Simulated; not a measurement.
Species: Ac III. Configuration: [Hg] 6p5.75 7s1 7p0.25 (fractional occupations, a model configuration).

Calculated with a radial shooting solver on a logarithmic mesh with Libxc functionals: Dirac Kohn-Sham, AM05, spin-unpolarised, spherical densities, point nucleus; open shells fill j = l - 1/2 first.

Energy parts (eV):
| part | energy |
|---|---|
| total | -701310.24 |
| kinetic | 845705.27 |
| electron-nucleus | -1797352.24 |
| Hartree | 262239.07 |
| exchange-correlation | -11902.35 |

Orbitals (lengths in bohr, moments of r in powers of bohr; r(max) is where P^2 peaks; r(90%) holds 90 % of the orbital's charge):
| orbital | occ. | eigenvalue (eV) | <r> | <r^4> | r(90%) | r(max) | small-component weight |
|---|---|---|---|---|---|---|---|
| 1s1/2 | 2 | -106831.6 | 0.01432 | 2.332e-07 | 0.0264 | 0.008606 | 1.18e-01 |
| 2s1/2 | 2 | -19714.67 | 0.05943 | 0.00003219 | 0.0938 | 0.05103 | 2.76e-02 |
| 2p1/2 | 2 | -18988.98 | 0.04834 | 0.00001861 | 0.0815 | 0.03672 | 2.77e-02 |
| 2p3/2 | 4 | -15741.41 | 0.05816 | 0.00003338 | 0.0945 | 0.04528 | 2.37e-02 |
| 3s1/2 | 2 | -4926.285 | 0.1546 | 0.001149 | 0.228 | 0.1439 | 9.43e-03 |
| 3p1/2 | 2 | -4597.374 | 0.1456 | 0.0009814 | 0.220 | 0.1334 | 9.38e-03 |
| 3p3/2 | 4 | -3855.878 | 0.1633 | 0.001504 | 0.245 | 0.1505 | 8.21e-03 |
| 3d3/2 | 4 | -3329.331 | 0.1411 | 0.0009610 | 0.219 | 0.1160 | 8.10e-03 |
| 3d5/2 | 6 | -3176.319 | 0.1464 | 0.001088 | 0.226 | 0.1206 | 7.80e-03 |
| 4s1/2 | 2 | -1234.566 | 0.3376 | 0.02385 | 0.484 | 0.3209 | 3.37e-03 |
| 4p1/2 | 2 | -1088.206 | 0.3366 | 0.02453 | 0.488 | 0.3172 | 3.27e-03 |
| 4p3/2 | 4 | -898.0231 | 0.3727 | 0.03642 | 0.539 | 0.3510 | 2.82e-03 |
| 4d3/2 | 4 | -663.2166 | 0.3711 | 0.03916 | 0.551 | 0.3394 | 2.61e-03 |
| 4d5/2 | 6 | -627.9661 | 0.3821 | 0.04379 | 0.566 | 0.3492 | 2.50e-03 |
| 4f5/2 | 6 | -319.9545 | 0.3761 | 0.05059 | 0.587 | 0.2996 | 2.16e-03 |
| 4f7/2 | 8 | -311.0741 | 0.3817 | 0.05348 | 0.595 | 0.3040 | 2.11e-03 |
| 5s1/2 | 2 | -277.0138 | 0.7144 | 0.4592 | 1.01 | 0.6746 | 1.04e-03 |
| 5p1/2 | 2 | -221.8773 | 0.7475 | 0.5661 | 1.07 | 0.6973 | 9.50e-04 |
| 5p3/2 | 4 | -178.9824 | 0.8280 | 0.8528 | 1.18 | 0.7700 | 7.99e-04 |
| 5d3/2 | 4 | -98.7859 | 0.9444 | 1.573 | 1.38 | 0.8440 | 6.13e-04 |
| 5d5/2 | 6 | -92.5793 | 0.9740 | 1.783 | 1.42 | 0.8688 | 5.80e-04 |
| 6s1/2 | 2 | -55.5290 | 1.590 | 11.35 | 2.26 | 1.460 | 2.47e-04 |
| 6p1/2 | 2 | -40.0142 | 1.779 | 18.42 | 2.55 | 1.603 | 1.97e-04 |
| 6p3/2 | 3.75 | -32.9355 | 1.994 | 29.15 | 2.86 | 1.791 | 1.58e-04 |
| 7s1/2 | 1 | -15.1117 | 3.660 | 310.9 | 5.17 | 3.378 | 5.17e-05 |
| 7p1/2 | 0.25 | -11.4465 | 4.264 | 576.1 | 6.03 | 3.930 | 3.87e-05 |
| 7p3/2 | 0 | -10.2365 | 4.669 | 820.1 | 6.59 | 4.333 | 3.34e-05 |

The highest occupied level is 7p1/2 at -11.446 eV. The density falls to 0.001 e/bohr^3 at r = 4.71 bohr. Summed over all electrons, <r^2> = 71.06 bohr^2, which gives a Langevin (diamagnetic) susceptibility term of -56.3 x 10^-6 cm^3/mol.

Run on one thread of a shared host, so times are rough (Arm Neoverse V2): 0.21 s of CPU time, 0.21 s wall, 15 iterations on 2626 mesh points.
